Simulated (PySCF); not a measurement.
**Dipole moment and polarisability of `Nc1ccccc1Br`**

Compound: C6H6BrN.
Structure used (PBE0-D3(BJ)/def2-SVP), in Å, numbered top down from 1:
```xyz
14
C6H6BrN angstrom
N      1.6323   -1.4196   -0.2879
C      0.2807   -1.2041   -0.2937
C     -0.6296   -2.2766   -0.2260
C     -2.0010   -2.0645   -0.1871
C     -2.5219   -0.7708   -0.2162
C     -1.6450    0.3082   -0.2877
C     -0.2714    0.0929   -0.3270
Br     0.8939    1.5832   -0.4369
H      2.2244   -0.6511   -0.5754
H      1.9582   -2.3425   -0.5358
H     -0.2325   -3.2950   -0.1980
H     -2.6722   -2.9250   -0.1337
H     -3.5993   -0.5989   -0.1857
H     -2.0217    1.3323   -0.3168
```

Level: CAM-B3LYP/def2-SVPD (PySCF), static field, nuclei fixed, core orbitals frozen in the response. The polarisability tensor in these axes (au):

```
x   122.17  10.13  -2.56
y    10.13 117.42  -2.48
z    -2.56  -2.48  60.95
```

Diagonalise the tensor; give its mean and Δα, where Δα² is half the sum of the squared differences of the eigenvalues.

Principal values 60.77, 109.39 and 130.38 au; mean 100.18 au = 14.85 Å³ = 16.52 × 10⁻⁴⁰ C²·m²/J; Δα = 61.85 au (62 % of the mean).

What is the dipole moment, and where does it point?

(0.38, -1.68, -0.63) D, 1.83 D in size, pointing from the negative to the positive side. Measured along this direction, the outermost atoms are H14 at the negative end and H11 at the positive end.

In TDDFT the mean static polarisability is Σ f/ω² over all singlet excitations (ω in hartree). How much of it do the 10 lowest give? Their energies (eV) and oscillator strengths: 4.79, 0.0661; 5.21, 0.0003; 5.58, 0.0782; 5.81, 0.0114; 6.15, 0.0006; 6.43, 0.4430; 6.55, 0.2497; 6.62, 0.1635; 6.68, 0.0054; 6.85, 0.0100.

They add up to 19.50 au, 19.5 % of the 100.18 au; the largest single term is 7.92 au, from the state at 6.43 eV. Terms in order: 2.14, 0.01, 1.86, 0.25, 0.01, 7.92, 4.30, 2.76, 0.09, 0.16 au. Higher excitations give the rest. The strengths listed sum to 1.028.

Orientational against electronic polarisability at 400 K (dilute gas, rigid molecules)?

In Gaussian units μ²/3kT = 20.29 Å³ against 14.85 Å³, a ratio of 1.37; the Debye molar polarisation (4π/3)N_A(α + μ²/3kT) is 88.6 cm³/mol, leaving out the vibrational part.

What depolarisation ratio follows for Rayleigh scattering of linearly polarised light, taking the static tensor?

ρ = 3Δα²/(45ᾱ² + 4Δα²) = 11475.8/(451612 + 15301.1) = 0.0246.

Geometry: PBE0-D3(BJ)/def2-SVP; no solvent, vibrations or thermal averaging. The calculation is non-relativistic, for bromine too.

The run behind these numbers computed excited states and ΔSCF ions as well. The run took 2.4 min wall on one thread, Arm Neoverse V2, no GPU (shared host).
